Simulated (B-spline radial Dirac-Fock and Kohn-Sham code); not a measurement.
# Binding energies of Fr in different valence configurations

Model: multi-electron Dirac-Fock with separately optimised hole states, Breit and Lamb-shift corrections added in first order. Program: a radial atomic solver. No correlation.

Reference: the tabulated ground configuration [Rn] 7s1, with 2s 18646.8 eV, 2p1/2 17907.1 eV, 3d3/2 3138.4 eV, 4d3/2 609.8 eV, 4d5/2 578.6 eV, 4f5/2 265.2 eV, Kα1 86098.9 eV, Kβ1 97460.7 eV, Lα1 12028.6 eV, Lβ2 14453.2 eV.

Shifts from the reference in eV.

```
configuration  average energy     2s  2p1/2  3d3/2  4d3/2  4d5/2  4f5/2    Kα1    Kβ1   Lα1    Lβ2
     [Rn] 7p1           +1.34  +1.32  +1.32  +1.32  +1.32  +1.32  +1.32  +0.01   0.00  0.00   0.00
     [Rn] 6d1           +1.85  -0.32  -0.31  -0.31  -0.30  -0.30  -0.31  +0.06  +0.06  0.00  -0.01
```

Values without a named source are computed, but for edge energies of neutral atoms, which are taken from tables.
